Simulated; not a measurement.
Results at the PBE0-D4/def2-TZVP geometry: HOMO–LUMO gap (PBE0/def2-TZVPP) 4.50 eV; HOMO–LUMO gap (B3LYP/def2-TZVPP) 4.11 eV; HOMO–LUMO gap (PBE/def2-TZVPP) 2.37 eV.

Each molecule was computed in one conformer, which needn't be the lowest.

Q: Which molecule gave them?
A. `BCCI`
B. `Cl[SiH2][SiH]1CC1`
C. `CS[SiH2]BCl`
D. `[NH2][SnH2][CH2][SiH3]`

A: C. The others give `[NH2][SnH2][CH2][SiH3]`: 7.04, 6.52, 4.89; `Cl[SiH2][SiH]1CC1`: 6.32, 5.94, 4.40; `BCCI`: 5.51, 5.03, 3.34.

B3LYP here is the variant with VWN-RPA as its local correlation; programs differ in this.

Wall-clock times of runs on species here: PBE0-D4/def2-TZVP relaxation (4 runs), 19 s to 3.1 min each. They ran on 4 threads of various Arm Neoverse and Intel Xeon processors. Shared hosts; development build.
